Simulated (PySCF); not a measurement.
# Dipole response of Am⁷¹⁺ (americium, charge +71)

[Ar] 3d6, high-spin 5D determinant. All numbers are calculated (PySCF 2.14, the spin-free X2C one-electron Hamiltonian (Gaussian nucleus), in an uncontracted even-tempered set (17 s from 23 bohr⁻², ratio 2.5; 13 p from 30 bohr⁻², ratio 2.5; 7 d from 30 bohr⁻², ratio 2.5; 4 f from 110 bohr⁻², ratio 2.7; 3 g from 170 bohr⁻², ratio 2.7)). Coupled (time-dependent) response in atomic units; α is the mean over directions.

| method | mean α (bohr³) | α xx, yy, zz | C₆ (like pair) | S(−4) |
| --- | --- | --- | --- | --- |
| UHF | 0.0006994 | 0.0006546, 0.0006546, 0.0007891 | 2.968e-05 | 3.363e-07 |
| PBE0 | 0.0006995 | 0.0006551, 0.0006551, 0.0007884 | 2.971e-05 | 3.370e-07 |

S(−4) is the Cauchy moment in α(ω) = α(0) + S(−4) ω² + …

Spin-orbit coupling is absent.

α(iu) at UHF:

| u (hartree) | α(iu) (bohr³) |
| --- | --- |
| 0 | 0.0006994 |
| 8.00 | 0.0006789 |
| 16.0 | 0.0006278 |
| 32.0 | 0.0005078 |
| 48.0 | 0.0004193 |
| 64.0 | 0.0003614 |
| 80.0 | 0.0003213 |
| 120 | 0.0002554 |
| 160 | 0.0002097 |
| 240 | 0.0001459 |
| 400 | 7.821e-05 |

A single London oscillator, α(iu) = α/(1 + u²/ω²), gives C₆ = (3/4) ω α². Matching the computed C₆ needs ω = 4 × 2.968e-05 / (3 × 0.0006994²) = 80.9 hartree.

For an ion, C₆ is the dispersion term alone; charge-induced terms of lower order in 1/R come first.

The components differ because the open shell of this determinant is not spherical; for a pure term their mean is the scalar polarisability.

Spin-orbit coupling is strong in this species (close to jj coupling), so the high-spin LS determinant is a model state, not a physical level.
